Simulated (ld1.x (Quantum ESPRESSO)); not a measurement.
# rhenium TM: all-electron and pseudo phase curves

Re, norm-conserving Troullier–Martins (Kleinman–Bylander form), made with ld1.x (Quantum ESPRESSO) 7.5 (BP86, scalar-relativistic). Core [Xe], reference 4f14 5d5 6s2 6p0. Waves: 6s (bound): rc 2.15 bohr; 5d (bound): rc 1.90 bohr; 4f (bound): rc 0.75 bohr; 6p (bound, empty): rc 2.85 bohr. Local part: the p channel. Core correction: a·sin(br)/r model core inside 0.65 bohr.

The phase is arctan(r·u′/u) with u = r·R(r), unwrapped; energies in Ry, scanned from -5 to 5 Ry. A pole is an energy at which the radial function vanishes at the test radius. The pseudo phase is shifted by a multiple of π to meet the all-electron one at the reference energy, and phase errors are pseudo minus all-electron; the curves can meet again beyond the range given. Levels narrower than the energy grid can be missing from the lists of poles.

```csv
channel,radius (bohr),reference energy (Ry),"poles, all-electron","poles, pseudo",unbroken range about the reference energy with phases within 0.05 rad,phase error 1 Ry above the reference energy (rad)
s,3.08,-0.45,0.77,"0.64, 3.09",below 1.0,-0.021
p,3.08,-0.10,"-3.45, 2.01",1.74,-3.4 to 2.1,-0.023
d,3.08,-0.40,"-0.15, 4.23",-0.14,below 0.6,+0.050
f,3.08,-3.12,2.78,4.75,below 0.1,+0.004
```

A Bessel basis up to 400 Ry misses an occupied level by 0.26 Ry, so cutoffs and ghosts were not judged.

Phases in the s channel:

| E (Ry) | all-electron | pseudo |
| --- | --- | --- |
| -5.00 | 1.413 | 1.412 |
| -4.74 | 1.407 | 1.407 |
| -4.48 | 1.401 | 1.401 |
| -4.22 | 1.395 | 1.394 |
| -3.96 | 1.388 | 1.387 |
| -3.70 | 1.379 | 1.378 |
| -3.44 | 1.370 | 1.368 |
| -3.18 | 1.358 | 1.357 |
| -2.92 | 1.345 | 1.343 |
| -2.66 | 1.329 | 1.327 |
| -2.40 | 1.308 | 1.306 |
| -2.14 | 1.282 | 1.279 |
| -1.88 | 1.246 | 1.243 |
| -1.62 | 1.195 | 1.191 |
| -1.36 | 1.114 | 1.109 |
| -1.10 | 0.966 | 0.960 |
| -0.84 | 0.635 | 0.628 |
| -0.58 | -0.167 | -0.169 |
| -0.32 | -0.951 | -0.953 |
| -0.06 | -1.274 | -1.280 |
| 0.20 | -1.421 | -1.432 |
| 0.46 | -1.505 | -1.523 |
| 0.72 | -1.562 | -1.590 |
| 0.98 | -1.606 | -1.652 |
| 1.24 | -1.643 | -1.723 |
| 1.50 | -1.678 | -1.839 |
| 1.76 | -1.714 | -2.170 |
| 2.02 | -1.754 | -3.767 |
| 2.28 | -1.803 | -4.435 |
| 2.54 | -1.868 | -4.590 |
| 2.80 | -1.965 | -4.662 |
| 3.06 | -2.131 | -4.707 |
| 3.32 | -2.467 | -4.742 |
| 3.58 | -3.147 | -4.773 |
| 3.84 | -3.844 | -4.801 |
| 4.10 | -4.192 | -4.832 |
| 4.36 | -4.362 | -4.866 |
| 4.62 | -4.458 | -4.909 |
| 4.88 | -4.520 | -4.966 |

The calculation behind this took 2 s of wall time on one thread (processor not recorded).
